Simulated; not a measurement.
C$_{2}$H$_{7}$NOSi, SMILES `C[SiH2]C(N)=O`. Total charge 0; spin multiplicity 1.

```xyz
12

C    -1.197    1.111   -1.072
Si    0.282    0.012   -0.814
C     0.111   -0.808    0.918
N     1.199   -0.887    1.721
O    -0.975   -1.252    1.244
H    -1.244    1.480   -2.099
H    -1.169    1.968   -0.397
H    -2.103    0.540   -0.861
H     1.569    0.765   -0.902
H     0.328   -1.095   -1.804
H     1.116   -1.334    2.621
H     2.083   -0.500    1.445
```

Question: List the harmonic frequencies (cm⁻¹, unscaled) at PBE0-D4/def2-TZVP. (Best estimate.)

Answer: Computed: 49, 136, 150, 250, 288, 394, 444, 502, 640, 653, 690, 730, 767, 883, 895, 944, 1088, 1275, 1319, 1446, 1451, 1615, 1739, 2186, 2226, 3058, 3145, 3149, 3582, 3736.

Question: Is this a minimum?

Answer: Yes, all 30 modes are real.

Question: Give the ideal-gas thermochemistry at 298.15 K and 1 bar (rigid rotor, harmonic oscillator; point group C1, symmetry number 1).

Answer: Zero-point energy 235.9 kJ/mol; H(298) − E = 258.0 kJ/mol; entropy 352.1 J/(mol·K), of which translation 164.9, rotation 111.1, vibration 76.1; G(298) − E = 153.1 kJ/mol. Modes under 100 cm⁻¹ are hindered rotations or soft bends, so the harmonic entropy is rough.

Question: And at 400, 500, 600, 800 and 1000 K?

Answer: 
```csv
T (K),H − E (kJ/mol),S (J/mol/K),G − E (kJ/mol)
400,271.2,389.7,115.3
500,286.2,423.1,74.6
600,302.9,453.5,30.7
800,340.3,507.2,-65.5
1000,381.8,553.5,-171.7
```

Question: Rotational constants (cm⁻¹)?

Answer: 0.2306, 0.0859, 0.06981.

Wall times of runs on this molecule (12 atoms): PBE0-D4/def2-TZVP relaxation, 28 s; PBE0-D4/def2-TZVP vibrational analysis, 2.7 min. They ran on 4 threads (processor not recorded). The program was a development build.
